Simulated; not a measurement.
Reactions of FGeH5OSi (`O[SiH2][GeH2][F]`).

Computed with an electronic-structure code on PBE0-D4/def2-TZVP structures; ΔE is electronic, products minus reactants. CBS: MP2 limit from def2 TZ/QZ plus the TZ coupled-cluster correction, frozen cores. This one scheme is used for every species. Functionals use def2-TZVPP. def2 core potentials past Kr. For Ge, I, In outer-core shells are correlated without core-valence functions, which leaves a few kJ/mol of doubt a bond. Scalar relativity is left out up to krypton. One conformer a species, not always the lowest.

| reaction | PBE-D4 (eV) | CCSD/CBS(def2) (eV) | HF/CBS(def2) (eV) |
| --- | --- | --- | --- |
| `O[SiH2][GeH2][F]` + H₂O → `O[SiH2][GeH2][OH]` + H–F | 0.43 | 0.38 | 0.45 |
| `O[SiH2][GeH2][F]` + H₂S → `[F][GeH2][SH]` + silanol | -0.36 | -0.46 | -0.63 |
| `O[SiH2][GeH2][F]` + HI → `[F][GeH2][I]` + silanol | -0.66 | -0.80 | -1.01 |
| `O[SiH2][GeH2][F]` + `CN[SiH2]O` → `CN([SiH2]O)[SiH2]O` + `[F][GeH3]` | -0.46 | -0.65 | -0.73 |
| `O[SiH2][GeH2][F]` + H–F → `O[SiH2]F` + `[F][GeH3]` | -1.29 | -1.55 | -1.92 |
| `O[SiH2][GeH2][F]` + H₂ → `[F][GeH2][SiH3]` + H₂O | 0.59 | 0.58 | 0.52 |
| `O[SiH2][GeH2][F]` + `[CH3][InH][CH2][SiH3]` → `[F][GeH2][SiH2][SiH3]` + `[CH3][InH][CH2]O` | 1.78 | 2.14 | 2.19 |
| `O[SiH2][GeH2][F]` + `BO` → `BO[SiH2][GeH2][F]` + H₂O | 0.14 | 0.04 | 0.01 |
| `O[SiH2][GeH2][F]` + H₂S → `O[SiH2][GeH2][SH]` + H–F | 0.07 | 0.06 | 0.27 |
| `O[SiH2][GeH2][F]` + `BO` → `B[O][GeH2][F]` + silanol | -0.07 | -0.32 | -0.60 |

Q: Give the CCSD(T)/CBS values in the same order. (An estimate is asked.)

A: The calculation gave: 0.38, -0.46, -0.79, -0.66, -1.51, 0.60, 2.12, 0.05, 0.03, -0.31 eV.

Largest T1 diagnostic: 0.014, for `BO`.

Wall-clock times of runs on species here (2 to 15 atoms): PBE-D4/def2-TZVPP single point (22 runs), 0.1 to 14 s each on 2 to 4 threads, plus one NVIDIA H100 GPU for one of the runs; PBE0-D4/def2-TZVP vibrational analysis (15 runs), 0.15 s to 2.4 min each on 2 to 4 threads. They ran on various AMD EPYC, Arm Neoverse and Intel Xeon processors (where recorded). Some hosts and some GPUs were shared with other jobs. The program was a development build.
